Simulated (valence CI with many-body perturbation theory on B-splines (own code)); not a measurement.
## Questions on Ds¹⁰⁵⁺

Computed by valence CI with perturbative core correlation (CI+MBPT): three valence electrons over a frozen Dirac-Fock core [He], radial functions for each j: 9 s, 9 p, 8 d, 6 f, 3 g, 1 h, with the one-electron correlation potential Σ1, the two-electron term Σ2, the three-electron term Σ3, Breit, model QED; selected CI, second order for the rest, scaled by the run's own slope (own B-spline code, finite nucleus).

No measured spectrum was set against this ion. As an estimate, large intervals hold to a few tenths of a per cent, small ones and those within an open d or f shell to about a per cent.

Levels are named by their leading jj configuration (3d3/2^4 stands for four electrons in 3d with j = 3/2), which in mixed levels can hold well under half, so a name can repeat and another be missing.

Rates and lifetimes use the calculated energies. Strong lines usually hold to 10 to 20 %, long lifetimes can be off by a factor of two.

(1) What is the ground level?

(2) Where does the other parity begin?

(3) How well does LS coupling describe the low levels?

(4) Name the longest-lived excited levels whose lifetime is computed, and their main decay.

(5) Among levels below 276470 × 10³ cm⁻¹, which E1 lines absorb most strongly from the ground level?

Answers

(1) (2s^2 2p1/2) J=1/2, composition 100 % 2s2 2p 2P°, g = 0.530.

(2) At (2s 2p1/2^2) J=1/2, 4130.6 × 10³ cm⁻¹.

(3) Among the lowest 20 levels the leading LS term, summed over configurations, holds 77 % on average. For single configurations the figures are 76 % in LS and 99 % in jj coupling. Terms mix most in the J = 1/2 level at 4130.6 × 10³ cm⁻¹, where the leading one holds 46 %.

(4) (2s 2p1/2^2) J=1/2 at 4130.6 × 10³ cm⁻¹ lives 19.2 ps, mostly by E1 to (2s^2 2p1/2) J=1/2; (2s 2p1/2 2p3/2) J=5/2 at 86365 × 10³ cm⁻¹ lives 4.20 ps, mostly by E2 to (2s 2p1/2^2) J=1/2.

(5) to (2s^2 3d3/2) J=3/2 at 0.03793 nm, f = 0.393; to (2s 2p1/2 2p3/2) J=3/2 at 0.1142 nm, f = 0.384; to (2s 2p1/2 2p3/2) J=1/2 at 0.1142 nm, f = 0.198.

Cost: the calculation behind this took 10 s of wall time on one thread of Arm Neoverse V1. The host was shared with other jobs, which can slow a run.
